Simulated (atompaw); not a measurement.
## Cutoff test, Cu (Z = 29), PAW (atompaw)

atompaw 4.2.0.5 input, output lines left out:

```
Cu 29
GGA-PBE scalarrelativistic loggrid 1500 logderivrange -11 5 401
4 4 3 0 0 0
4 0 0.5
4 1 0
0 0 0
c
c
v
v
c
v
v
v
2
1.60 1.35 1.45 1.45
n
n
y
0.55
n
custom rrkj gramschmidtortho sinc
bessel
1.15
1.60
1.10
1.60
1.60
1.60
```

The pseudo-atom Hamiltonian at the reference potential is diagonalised in spherical Bessel functions j_l(qr) that vanish at 20 bohr, with q² up to the cutoff. All-electron valence levels (Ry): 3s -8.7305, 4s -0.5952, 3p -5.6036, 4p -0.2513, 3d -0.6711.

Problem. How do the lowest levels (Ry) of each channel move with the cutoff, and are there ghosts?

Solution.

| cutoff (Ry) | s #1 | s #2 | s #3 | p #1 | p #2 | d #1 | d #2 | f #1 | Σ f·Δε (mRy) |
| --- | --- | --- | --- | --- | --- | --- | --- | --- | --- |
| 8 | -8.0725 | -0.3953 | -0.0703 | -0.2529 | -0.0394 | -0.0622 | 0.0106 | 0.0362 | 39609.8 |
| 15 | -8.4412 | -0.4412 | -0.0780 | -0.2539 | -0.0396 | -0.4084 | -0.0253 | 0.0362 | 35381.4 |
| 25 | -8.6302 | -0.5199 | -0.0903 | -3.9035 | -0.2512 | -0.6322 | -0.0283 | 0.0362 | 10827.8 |
| 40 | -8.7275 | -0.5937 | -0.1009 | -5.4235 | -0.2513 | -0.6703 | -0.0291 | 0.0362 | 1095.9 |
| 60 | -8.7298 | -0.5948 | -0.1010 | -5.5977 | -0.2513 | -0.6709 | -0.0293 | 0.0362 | 39.1 |
| 90 | -8.7305 | -0.5951 | -0.1011 | -5.6024 | -0.2513 | -0.6711 | -0.0293 | 0.0362 | 7.3 |
| 120 | -8.7305 | -0.5952 | -0.1011 | -5.6034 | -0.2513 | -0.6711 | -0.0293 | 0.0362 | 1.0 |
| 180 | -8.7306 | -0.5952 | -0.1011 | -5.6035 | -0.2513 | -0.6711 | -0.0293 | 0.0362 | 0.3 |
| 400 | -8.7306 | -0.5952 | -0.1011 | -5.6036 | -0.2513 | -0.6711 | -0.0293 | 0.0362 | 0.0 |

Result: no extra level below or beside the all-electron valence levels (s, p, d, f tested); 10 mRy is reached at 80 Ry and 1 mRy at 140 Ry.

Time and hardware: the atompaw run behind this took 2.8 s of wall time on one thread (processor not recorded).
